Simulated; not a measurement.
C₄H₁₆Ga₂Sb₂⁺, that is (Me2Ga-mu-SbH2)2 with one electron fewer. Total charge 1; doublet. Geometry r2SCAN-D4/def2-SVP; atoms count from 1.

```csv
atom,x (Å),y (Å),z (Å)
Ga1,-1.3674,0.3001,1.6443
C2,-1.6232,2.2391,1.5921
C3,-1.1825,-1.0664,3.0288
Sb4,1.7302,0.4566,0.9106
Ga5,0.7751,-0.5019,-1.8973
C6,0.9660,1.2526,-2.7461
C7,1.7727,-2.1848,-1.8956
Sb8,-1.6809,-0.7433,-0.8199
H9,-2.7060,2.4387,1.6675
H10,-1.1265,2.7279,2.4442
H11,-1.2668,2.6938,0.6556
H12,-0.6795,-0.6598,3.9194
H13,-2.1978,-1.3840,3.3228
H14,-0.6421,-1.9589,2.6808
H15,2.5943,1.9228,0.9476
H16,2.9341,-0.4695,1.6802
H17,0.5366,1.1797,-3.7606
H18,2.0257,1.5354,-2.8444
H19,0.4265,2.0498,-2.2126
H20,1.5518,-2.8157,-1.0217
H21,2.8576,-2.0038,-1.9510
H22,1.4730,-2.7452,-2.7990
H23,-2.8732,0.0533,-1.7142
H24,-2.2978,-2.3163,-0.8314
```

In the def2 sets Sb takes a core potential; there is no spin–orbit coupling.

Estimate the Mulliken populations from the PBE0/def2-SVP orbitals of the program.


```csv
atom,charge (e),spin (α − β)
Ga1,0.33,0.03
C2,-0.32,0.01
C3,-0.31,0.01
Sb4,0.19,0.93
Ga5,0.32,0.05
C6,-0.32,0.02
C7,-0.31,0.02
Sb8,0.01,-0.01
H9,0.11,0.01
H10,0.11,0.00
H11,0.09,0.00
H12,0.11,0.00
H13,0.11,0.01
H14,0.09,0.00
H15,0.04,-0.04
H16,0.04,-0.04
H17,0.11,0.01
H18,0.11,0.00
H19,0.09,0.00
H20,0.09,0.00
H21,0.11,0.00
H22,0.11,0.01
H23,0.04,0.00
H24,0.04,0.00
```
Mulliken values depend strongly on the basis.

Where does the spin sit?

Summed by element: Ga 0.08, C 0.06, Sb 0.92, H -0.06, of 1 unpaired in all. Largest on single atoms: Sb4 0.93, Ga5 0.05, H16 -0.04.

And the Mayer bond orders between heavy atoms (over 0.3)?

Ga1–C2 1.02 (1.96 Å); Ga1–C3 1.03 (1.95 Å); Ga1–Sb8 0.70 (2.69 Å); Sb4–Ga5 0.31 (3.12 Å); Ga5–C6 1.02 (1.96 Å); Ga5–C7 1.03 (1.96 Å); Ga5–Sb8 0.70 (2.69 Å).
